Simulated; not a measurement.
Q: These are the eigenvalues of the occupied orbitals of an atom or ion with whole-number occupations (eV). Method: Dirac Kohn-Sham, PBE, spin-unpolarised, spherical densities, finite nucleus; Fermi nuclear charge, rms radius of each element as measured or else 0.836 A^(1/3) + 0.57 fm; computed with a radial shooting solver on a logarithmic mesh with Libxc functionals.

1s1/2: -132256.5
2s1/2: -25661.20
2p1/2: -24841.76
2p3/2: -19845.47
3s1/2: -6995.849
3p1/2: -6614.921
3p3/2: -5446.554
3d3/2: -4842.823
3d5/2: -4613.126
4s1/2: -2231.745
4p1/2: -2055.679
4p3/2: -1740.524
4d3/2: -1460.670
4d5/2: -1403.498
4f5/2: -1035.688
4f7/2: -1019.946
5s1/2: -896.3904
5p1/2: -822.6050
5p3/2: -734.1015
5d3/2: -620.9523
5d5/2: -605.8166

Which element is it, and in what charge state? The configuration may be excited. Open shells, if any, fill j = l - 1/2 first.

A: Z = 97, berkelium, charge +23: Bk23+ in [Xe] 4f14 5d6. The list shows which subshells hold electrons but not how many an open one holds; the 1s level, -4860.3 hartree, gives Z - s = 98.6 by -(Z - s)^2/2, which with screening and relativity narrows Z to a few neighbours, and the depths of the outer levels then fix element, charge and occupations together.

Cost: the run behind this needed 0.17 s of wall time on one thread (processor not recorded).
